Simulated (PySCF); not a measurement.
Isomers of C2H8O4Si2.

All values: CAM-B3LYP/def2-SVPD (PySCF) at GFN2-xTB geometries, gas phase, one conformer each. Core orbitals are frozen in the response; Δα² is half the sum of the squared differences of the principal polarisabilities.

Question: Rank by HOMO–LUMO gap, lowest first.
A. `[O:1]=[CH:2][O:3][C@H:4]([SiH3:5])[SiH:6]([OH:7])[OH:8]` with O1–C2–O3–C4 -3°, C2–O3–C4–Si5 -164°, O3–C4–Si6–O7 88°, C4–Si6–O7–H -159°, C4–Si6–O8–H -48°
B. `[CH3:1][O:2][C:3](=[O:4])[O:5][SiH2:6][O:7][SiH3:8]` with C1–O2–C3–O4 0°, O2–C3–O5–Si6 180°, C3–O5–Si6–O7 180°, O5–Si6–O7–Si8 180°
C. `[O:1]=[C:2]([OH:3])[CH2:4][Si@@H:5]([OH:6])[O:7][SiH3:8]` with O1–C2–O3–H 0°, O1–C2–C4–Si5 64°, C2–C4–Si5–O6 -49°, C4–Si5–O6–H 19°, C4–Si5–O7–Si8 -56°
D. `[O:1]=[CH:2][O:3][Si:4]([OH:5])([OH:6])[CH2:7][SiH3:8]` with O1–C2–O3–Si4 -2°, C2–O3–Si4–O5 165°, O3–Si4–O5–H -70°, O3–Si4–O6–H -52°, O3–Si4–C7–Si8 -52°
E. `[OH:1][Si@@H:2]1[O:3][CH2:4][C@@H:5]([O:6][SiH3:7])[O:8]1` with H–O1–Si2–O3 55°, C4–C5–O6–Si7 143°, O1–Si2–O3–C4 -135°, Si2–O3–C4–C5 6°, O3–C4–C5–O6 -114°, C4–C5–O8–Si2 -20°
F. `[OH:1][Si:2]1([O:3][SiH3:4])[O:5][CH2:6][CH2:7][O:8]1` with H–O1–Si2–O3 -6°, O1–Si2–O3–Si4 -177°, O1–Si2–O5–C6 124°, Si2–O5–C6–C7 -16°, O5–C6–C7–O8 23°, C6–C7–O8–Si2 -20°

Answer: F (9.96 eV), A (10.19 eV), E (10.40 eV), C (10.52 eV), D (10.67 eV), B (10.87 eV).

Question: Rank by polarisability anisotropy Δα, lowest first.
A. `[CH3:1][O:2][C:3](=[O:4])[O:5][SiH2:6][O:7][SiH3:8]` with C1–O2–C3–O4 0°, O2–C3–O5–Si6 180°, C3–O5–Si6–O7 180°, O5–Si6–O7–Si8 180°
B. `[OH:1][SiH2:2][O:3][SiH:4]1[O:5][CH2:6][CH2:7][O:8]1` with H–O1–Si2–O3 -31°, O1–Si2–O3–Si4 -31°, Si2–O3–Si4–O5 -178°, O3–Si4–O5–C6 -139°, Si4–O5–C6–C7 25°, O5–C6–C7–O8 -19°, C6–C7–O8–Si4 5°
C. `[OH:1][Si:2]1([O:3][SiH3:4])[O:5][CH2:6][CH2:7][O:8]1` with H–O1–Si2–O3 -6°, O1–Si2–O3–Si4 -177°, O1–Si2–O5–C6 124°, Si2–O5–C6–C7 -16°, O5–C6–C7–O8 23°, C6–C7–O8–Si2 -20°
D. `[O:1]=[C:2]([OH:3])[CH2:4][Si@@H:5]([OH:6])[O:7][SiH3:8]` with O1–C2–O3–H 0°, O1–C2–C4–Si5 64°, C2–C4–Si5–O6 -49°, C4–Si5–O6–H 19°, C4–Si5–O7–Si8 -56°
E. `[O:1]=[CH:2][O:3][Si:4]([OH:5])([OH:6])[CH2:7][SiH3:8]` with O1–C2–O3–Si4 -2°, C2–O3–Si4–O5 165°, O3–Si4–O5–H -70°, O3–Si4–O6–H -52°, O3–Si4–C7–Si8 -52°

Answer: D (1.39 Å³), E (1.82 Å³), C (2.05 Å³), B (2.95 Å³), A (4.49 Å³).

Question: Rank by dipole moment, highest first.
A. `[OH:1][Si@@H:2]1[O:3][CH2:4][C@@H:5]([O:6][SiH3:7])[O:8]1` with H–O1–Si2–O3 55°, C4–C5–O6–Si7 143°, O1–Si2–O3–C4 -135°, Si2–O3–C4–C5 6°, O3–C4–C5–O6 -114°, C4–C5–O8–Si2 -20°
B. `[O:1]=[C:2]([OH:3])[CH2:4][Si@@H:5]([OH:6])[O:7][SiH3:8]` with O1–C2–O3–H 0°, O1–C2–C4–Si5 64°, C2–C4–Si5–O6 -49°, C4–Si5–O6–H 19°, C4–Si5–O7–Si8 -56°
C. `[OH:1][SiH2:2][O:3][SiH:4]1[O:5][CH2:6][CH2:7][O:8]1` with H–O1–Si2–O3 -31°, O1–Si2–O3–Si4 -31°, Si2–O3–Si4–O5 -178°, O3–Si4–O5–C6 -139°, Si4–O5–C6–C7 25°, O5–C6–C7–O8 -19°, C6–C7–O8–Si4 5°
D. `[O:1]=[CH:2][O:3][C@H:4]([SiH3:5])[SiH:6]([OH:7])[OH:8]` with O1–C2–O3–C4 -3°, C2–O3–C4–Si5 -164°, O3–C4–Si6–O7 88°, C4–Si6–O7–H -159°, C4–Si6–O8–H -48°
E. `[O:1]=[CH:2][O:3][Si:4]([OH:5])([OH:6])[CH2:7][SiH3:8]` with O1–C2–O3–Si4 -2°, C2–O3–Si4–O5 165°, O3–Si4–O5–H -70°, O3–Si4–O6–H -52°, O3–Si4–C7–Si8 -52°
F. `[OH:1][Si:2]1([O:3][SiH3:4])[O:5][CH2:6][CH2:7][O:8]1` with H–O1–Si2–O3 -6°, O1–Si2–O3–Si4 -177°, O1–Si2–O5–C6 124°, Si2–O5–C6–C7 -16°, O5–C6–C7–O8 23°, C6–C7–O8–Si2 -20°

Answer: B (2.43 D), C (2.04 D), A (1.57 D), F (1.29 D), E (0.91 D), D (0.73 D).

All values together:

| SMILES | μ (D) | HOMO (eV) | LUMO (eV) | α (Å³) | Δα (Å³) |
| --- | --- | --- | --- | --- | --- |
| O=CO[C@H]([SiH3])[SiH](O)O | 0.73 | -9.44 | 0.75 | 13.04 | 2.96 |
| O=CO[Si](O)(O)C[SiH3] | 0.91 | -10.07 | 0.60 | 12.65 | 1.82 |
| O[Si@@H]1OC[C@H](O[SiH3])O1 | 0.95 | -9.60 | 0.76 | 11.91 | 2.18 |
| O=C(O)C[Si@@H](O)O[SiH3] | 2.43 | -9.86 | 0.67 | 12.56 | 1.39 |
| COC(=O)O[SiH2]O[SiH3] | 0.57 | -10.12 | 0.75 | 12.80 | 4.49 |
| O[Si]1(O[SiH3])OCCO1 | 1.29 | -9.42 | 0.54 | 11.67 | 2.05 |
| O[SiH2]O[SiH]1OCCO1 | 2.04 | -9.61 | 0.88 | 11.67 | 2.95 |
| O[Si@@H]1OC[C@@H](O[SiH3])O1 | 1.57 | -9.63 | 0.77 | 12.01 | 2.17 |

Conformers: `[O:1]=[CH:2][O:3][C@H:4]([SiH3:5])[SiH:6]([OH:7])[OH:8]` with O1–C2–O3–C4 -3°, C2–O3–C4–Si5 -164°, O3–C4–Si6–O7 88°, C4–Si6–O7–H -159°, C4–Si6–O8–H -48°; `[O:1]=[CH:2][O:3][Si:4]([OH:5])([OH:6])[CH2:7][SiH3:8]` with O1–C2–O3–Si4 -2°, C2–O3–Si4–O5 165°, O3–Si4–O5–H -70°, O3–Si4–O6–H -52°, O3–Si4–C7–Si8 -52°; `[OH:1][Si@@H:2]1[O:3][CH2:4][C@H:5]([O:6][SiH3:7])[O:8]1` with H–O1–Si2–O3 51°, C4–C5–O6–Si7 -82°, O1–Si2–O3–C4 -138°, Si2–O3–C4–C5 22°, O3–C4–C5–O6 101°, C4–C5–O8–Si2 11°; `[O:1]=[C:2]([OH:3])[CH2:4][Si@@H:5]([OH:6])[O:7][SiH3:8]` with O1–C2–O3–H 0°, O1–C2–C4–Si5 64°, C2–C4–Si5–O6 -49°, C4–Si5–O6–H 19°, C4–Si5–O7–Si8 -56°; `[CH3:1][O:2][C:3](=[O:4])[O:5][SiH2:6][O:7][SiH3:8]` with C1–O2–C3–O4 0°, O2–C3–O5–Si6 180°, C3–O5–Si6–O7 180°, O5–Si6–O7–Si8 180°; `[OH:1][Si:2]1([O:3][SiH3:4])[O:5][CH2:6][CH2:7][O:8]1` with H–O1–Si2–O3 -6°, O1–Si2–O3–Si4 -177°, O1–Si2–O5–C6 124°, Si2–O5–C6–C7 -16°, O5–C6–C7–O8 23°, C6–C7–O8–Si2 -20°; `[OH:1][SiH2:2][O:3][SiH:4]1[O:5][CH2:6][CH2:7][O:8]1` with H–O1–Si2–O3 -31°, O1–Si2–O3–Si4 -31°, Si2–O3–Si4–O5 -178°, O3–Si4–O5–C6 -139°, Si4–O5–C6–C7 25°, O5–C6–C7–O8 -19°, C6–C7–O8–Si4 5°; `[OH:1][Si@@H:2]1[O:3][CH2:4][C@@H:5]([O:6][SiH3:7])[O:8]1` with H–O1–Si2–O3 55°, C4–C5–O6–Si7 143°, O1–Si2–O3–C4 -135°, Si2–O3–C4–C5 6°, O3–C4–C5–O6 -114°, C4–C5–O8–Si2 -20°.

Run times: 8 timed runs behind this (TDDFT CAM-B3LYP/def2-SVPD; inputs of 16 atoms) took 2.1 to 2.3 min of wall time each (median 2.2 min), on one thread of Arm Neoverse N1. The hosts were shared, so the times are rough.
